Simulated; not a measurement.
Reactions of `F[BH][GaH][F]`.

Calculated with an electronic-structure code (gas phase, PBE0-D4/def2-TZVP geometries, no zero-point term in ΔE). CCSD(T)/CBS adds triple-zeta CCSD(T) − MP2 to the extrapolated MP2 energy (def2 sets, frozen cores). This one scheme is used for every species. Double bonds are as drawn, so ΔE can hold a change between cis and trans. DFT in def2-TZVPP. For As, Br, Ga, Se outer-core shells are correlated without core-valence functions, which leaves a few kJ/mol of doubt a bond. Scalar relativity is left out up to krypton. Each species was taken in one conformer, which may not be the lowest.

```
                                                                reaction  B2PLYP (kJ/mol)  r2SCAN-D4 (kJ/mol)  PBE0-D4 (kJ/mol)  MP2/CBS(def2) (kJ/mol)  CCSD(T)/CBS(def2) (kJ/mol)
        `F[BH][GaH][F]` + `C[SiH](N)Cl` → `C[SiH](N)BF` + `[F][GaH][Cl]`                9                   9                 9                      14                          11
                         `F[BH][GaH][F]` + `FCS` → `FBSCF` + `[F][GaH2]`             -105                -111              -105                    -109                        -102
                         `F[BH][GaH][F]` + `OCS` → `FBOCS` + `[F][GaH2]`             -187                -187              -179                    -185                        -180
                         `F[BH][GaH][F]` + `BN` → `B[NH][GaH][F]` + `BF`              -65                 -59               -53                     -76                         -68
        `F[BH][GaH][F]` + `O/C=C/[SiH3]` → `[F][GaH][SiH3]` + `O/C=C/BF`              -90                 -97               -96                     -85                         -85
                           `F[BH][GaH][F]` + H₂S → `[F][GaH][SH]` + `BF`             -122                -122              -117                    -130                        -121
`F[BH][GaH][F]` + `C[Si](C)(F)[SeH]` → `[F][GaH][SeH]` + `C[Si](C)(F)BF`              -31                 -30               -29                     -24                         -27
                           `F[BH][GaH][F]` + HBr → `[F][GaH][Br]` + `BF`             -158                -155              -150                    -164                        -154
                        `F[BH][GaH][F]` + H₂Se → `FB[SeH]` + `[F][GaH2]`              -99                -103               -98                    -105                         -97
                   `F[BH][GaH][F]` + `[AsH3]` → `FB[AsH2]` + `[F][GaH2]`              -36                 -40               -37                     -43                         -37
```

Largest T1 diagnostic: 0.015, for `F[BH][GaH][F]`.

Wall times of runs on species here (2 to 13 atoms): PBE0-D4/def2-TZVPP single point (26 runs), 0.25 to 6 s each on 2 to 4 threads, plus one NVIDIA H100 GPU for 2 of the runs; r2SCAN-D4/def2-TZVPP single point (26 runs), 0.45 to 9 s each on 2 to 4 threads, plus one NVIDIA H100 GPU for 2 of the runs; PBE0-D4/def2-TZVP relaxation (26 runs), 0.6 to 64 s each on 2 to 4 threads, plus one NVIDIA H100 GPU for 3 of the runs; CCSD(T)/def2-TZVPP single point (26 runs), 0.3 s to 4.9 min each on 2 to 4 threads, plus one NVIDIA H100 GPU for 4 of the runs; PBE0-D4/def2-TZVP vibrational analysis (24 runs), 2.1 s to 5.4 min each on 2 to 4 threads, plus one NVIDIA H100 GPU for 2 of the runs. They ran on various AMD EPYC, Arm Neoverse and Intel Xeon processors (where recorded). Some hosts and some GPUs were shared, and the program was a development build.
